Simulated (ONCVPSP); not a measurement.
**Scattering properties, ONCV potential for plutonium**

```json
{"Element": "plutonium (Pu)", "Generator": "ONCVPSP 4.0.1", "Type": "optimised norm-conserving Vanderbilt (ONCV)", "Functional": "LDA (Perdew-Zunger)", "Relativity": "scalar-relativistic", "Frozen core": "[Xe] 4f14 5d10 6s2", "Valence charge": "14", "Reference configuration": "5f6 6p6 7s1 (charge +1)", "Partial waves": "7s: rc 3.30 bohr, ncon 5, nbas 8, qcut 1.8 1/bohr, 2 projectors, debl 3.5 Ha; 6p: rc 2.66 bohr, ncon 4, nbas 7, qcut 4.9 1/bohr, 1 projector; d scattering state at 0.02 Ha: rc 3.50 bohr, ncon 4, nbas 7, qcut 2.7 1/bohr, 2 projectors, debl 2 Ha; 5f: rc 1.50 bohr, ncon 5, nbas 10, qcut 10.9 1/bohr, 2 projectors, debl 3.1 Ha", "Local potential": "polynomial inside 1.12 bohr (lpopt 5, dvloc0 0 Ha)", "Core correction": "Teter function, fcfact 3.5, rcfact 1"}
```

In the d channel the program set the typed energies aside and used -0.260, 1.740 Ha.

The phase is arctan(r·R′/R) of the radial function R(r), unwrapped; energies in Ha, scanned from -3 to 5 Ha. A pole is an energy at which the radial function vanishes at the test radius. The pseudo phase is shifted by a multiple of π to meet the all-electron one at the reference energy, and phase errors are pseudo minus all-electron; the curves can meet again beyond the range given. Levels narrower than the energy grid can be missing from the lists of poles. Where the grid stepped over a known ghost or core level, its pole and its step of π were put in at the level’s energy.

| channel | radius (bohr) | reference energy (Ha) | poles, all-electron | poles, pseudo | unbroken range about the reference energy with phases within 0.05 rad | phase error 1 Ha above the reference energy (rad) |
| --- | --- | --- | --- | --- | --- | --- |
| s | 3.35 | -0.34 | -2.03, 0.48, 3.57 | -0.52, 0.48, 3.55 | -0.5 to 1.4 | -0.004 |
| p | 2.70 | -1.06 | -0.83, 2.84 | -0.83, 2.27 | below 0.1 | -0.026 |
| d | 3.55 | -0.26 | -0.01, 1.93 | -1.37, -0.01, 1.93 | -1.4 to 0.6 | +0.049 |
| f | 1.52 | -0.31 | 0.94 | 0.94 | the whole range | +0.000 |

Note: ghosts flagged at negative energy: s at -308.8 eV, s at -14.3 eV, p at -111.1 eV, d at -37.4 eV; no localised positive-energy state flagged. A true bound ghost makes a file unfit for plane-wave use.

Phases in the d channel:

```json
{"E (Ha)": "-2.98", "all-electron": "1.433", "pseudo": "4.575"}
{"E (Ha)": "-2.76", "all-electron": "1.426", "pseudo": "4.568"}
{"E (Ha)": "-2.54", "all-electron": "1.418", "pseudo": "4.560"}
{"E (Ha)": "-2.32", "all-electron": "1.409", "pseudo": "4.550"}
{"E (Ha)": "-2.10", "all-electron": "1.397", "pseudo": "4.539"}
{"E (Ha)": "-1.88", "all-electron": "1.384", "pseudo": "4.525"}
{"E (Ha)": "-1.66", "all-electron": "1.366", "pseudo": "4.507"}
{"E (Ha)": "-1.44", "all-electron": "1.342", "pseudo": "4.481"}
{"E (Ha)": "-1.22", "all-electron": "1.308", "pseudo": "1.310"}
{"E (Ha)": "-1.00", "all-electron": "1.254", "pseudo": "1.256"}
{"E (Ha)": "-0.78", "all-electron": "1.151", "pseudo": "1.152"}
{"E (Ha)": "-0.56", "all-electron": "0.846", "pseudo": "0.848"}
{"E (Ha)": "-0.34", "all-electron": "-0.677", "pseudo": "-0.676"}
{"E (Ha)": "-0.12", "all-electron": "-1.452", "pseudo": "-1.451"}
{"E (Ha)": "0.10", "all-electron": "-1.663", "pseudo": "-1.661"}
{"E (Ha)": "0.32", "all-electron": "-1.843", "pseudo": "-1.838"}
{"E (Ha)": "0.54", "all-electron": "-2.240", "pseudo": "-2.219"}
{"E (Ha)": "0.76", "all-electron": "-3.645", "pseudo": "-3.602"}
{"E (Ha)": "0.98", "all-electron": "-4.334", "pseudo": "-4.327"}
{"E (Ha)": "1.20", "all-electron": "-4.519", "pseudo": "-4.518"}
{"E (Ha)": "1.42", "all-electron": "-4.606", "pseudo": "-4.605"}
{"E (Ha)": "1.64", "all-electron": "-4.660", "pseudo": "-4.660"}
{"E (Ha)": "1.86", "all-electron": "-4.701", "pseudo": "-4.700"}
{"E (Ha)": "2.08", "all-electron": "-4.737", "pseudo": "-4.736"}
{"E (Ha)": "2.30", "all-electron": "-4.775", "pseudo": "-4.773"}
{"E (Ha)": "2.52", "all-electron": "-4.822", "pseudo": "-4.816"}
{"E (Ha)": "2.74", "all-electron": "-4.895", "pseudo": "-4.878"}
{"E (Ha)": "2.96", "all-electron": "-5.058", "pseudo": "-4.994"}
{"E (Ha)": "3.18", "all-electron": "-5.773", "pseudo": "-5.331"}
{"E (Ha)": "3.40", "all-electron": "-7.289", "pseudo": "-6.736"}
{"E (Ha)": "3.62", "all-electron": "-7.600", "pseudo": "-7.457"}
{"E (Ha)": "3.84", "all-electron": "-7.702", "pseudo": "-7.633"}
{"E (Ha)": "4.06", "all-electron": "-7.753", "pseudo": "-7.709"}
{"E (Ha)": "4.28", "all-electron": "-7.787", "pseudo": "-7.753"}
{"E (Ha)": "4.50", "all-electron": "-7.811", "pseudo": "-7.783"}
{"E (Ha)": "4.72", "all-electron": "-7.831", "pseudo": "-7.806"}
{"E (Ha)": "4.94", "all-electron": "-7.848", "pseudo": "-7.825"}
```

The phases are scanned on a grid, which can step over a narrow ghost, so a range of agreement may be shorter than given.

Cost: the ONCVPSP run behind this took 4.4 s (wall time) on one thread (processor not recorded).
